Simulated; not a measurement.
Reactions of `NCBO`.

Computed with an electronic-structure code on PBE0-D4/def2-TZVP structures; ΔE is electronic, products minus reactants. CCSD(T)/CBS adds triple-zeta CCSD(T) − MP2 to the extrapolated MP2 energy (def2 sets, frozen cores). This one scheme is used for every species. Functionals use def2-TZVPP. No spin–orbit coupling; open shells (•) take unrestricted orbitals. Elements past krypton have def2 core potentials. For Br, Se, Te outer-core shells are correlated without core-valence functions, which leaves a few kJ/mol of doubt a bond. Scalar relativity is left out up to krypton. One conformer a species, not always the lowest.

```tsv
reaction	ωB97X-V (kJ/mol)
`NCBO` → `CNBO`	-106
`NCBO` + CH₃NH₂ → `CNBCN` + H₂O	18
`NCBO` + H₂Te → `NCB[TeH]` + H₂O	94
`NCBO` + H₂S → `OBS` + CH₃NH₂	-55
`NCBO` + HBr → `NCBBr` + H₂O	67
`NCBO` + `[SiH3]S` → `OBCS[SiH3]` + NH₃	-16
`NCBO` + `OCF` → `OBOCF` + CH₃NH₂	-113
`NCBO` → `[BH]O`• + `[CH2]N`•	417
`NCBO` + `[F][Al]([F])[SeH]` → `NCB(O)[SeH]` + `[F][AlH][F]`	70
`NCBO` + HCl → `OBCCl` + NH₃	-17
```

Question: Give the CCSD(T)/CBS values in the same order. (Estimate.)

Answer: The calculation gave: -107, 11, 77, -56, 57, -22, -114, 421, 71, -20 kJ/mol.

Largest T1 diagnostic: 0.016, for `[BH]O`•.

Wall-clock times of runs on species here (2 to 14 atoms): PBE0-D4/def2-TZVPP single point (23 runs), 0.2 to 4.9 s each; PBE0-D4/def2-TZVP vibrational analysis (19 runs), 0.8 s to 5.4 min each. They ran on 2 to 4 threads of various AMD EPYC, Arm Neoverse and Intel Xeon processors (where recorded). Some hosts were shared, so the times are rough. The program was a development build.
